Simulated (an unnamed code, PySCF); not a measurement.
Gas-phase reaction R1 → P1, each structure at its B3LYP-D3(BJ)/def2-TZVP stationary point, reached from a drawn start; harmonic modes at that level show minima.
R1, H8O2Si2 (SMILES O.[SiH3]O[SiH3]) (charge 0, multiplicity 1):
| atom | x (Å) | y (Å) | z (Å) |
|---|---|---|---|
| Si | 1.2508 | 1.0023 | 0.2581 |
| O | -0.1811 | 0.1917 | 0.0903 |
| Si | -1.7841 | 0.4880 | -0.1669 |
| H | 1.9273 | 1.0993 | -1.0513 |
| H | 0.9764 | 2.3622 | 0.7789 |
| H | 2.0884 | 0.2554 | 1.2170 |
| H | -2.5194 | -0.7539 | 0.1452 |
| H | -2.0096 | 0.8709 | -1.5782 |
| H | -2.2346 | 1.5860 | 0.7185 |
| O | 0.9522 | -2.4731 | -0.4916 |
| H | 1.1204 | -2.9247 | 0.3412 |
| H | 0.4133 | -1.7042 | -0.2614 |
P1, H8O2Si2 (SMILES O[SiH3].O[SiH3]) (charge 0, multiplicity 1):
```xyz
12

Si    -1.6705     0.2732    -0.0141
O     -3.2913     0.0645     0.2695
H     -1.3711     0.0717    -1.4536
H     -1.3864     1.6552     0.4034
H     -0.8819    -0.7044     0.7745
H     -3.6807    -0.7915     0.0777
Si     2.2223    -0.3003     0.2937
O      1.2356     0.7536    -0.5212
H      1.9337    -1.7072    -0.0737
H      3.6495    -0.0249    -0.0023
H      1.9457    -0.0809     1.7251
H      1.2951     0.7908    -1.4789
```

P less R. No zero-point or thermal terms. One arrangement of each flexible species, with no search for the lowest. No counterpoise correction.

Programs: unnamed code; PySCF for the D3/D4 terms. Each number belongs to the level named beside it.

Problem. What reaction energy does BHLYP-D4/def2-TZVPPD give?

Solution. 6.2 kcal/mol

Problem. Give the reaction energy at the level CAM-B3LYP-D4/def2-TZVPPD.

Solution. 5.8 kcal/mol

Problem. Predict the reaction energy from revPBE/def2-TZVPPD.

Solution. 4.9 kcal/mol
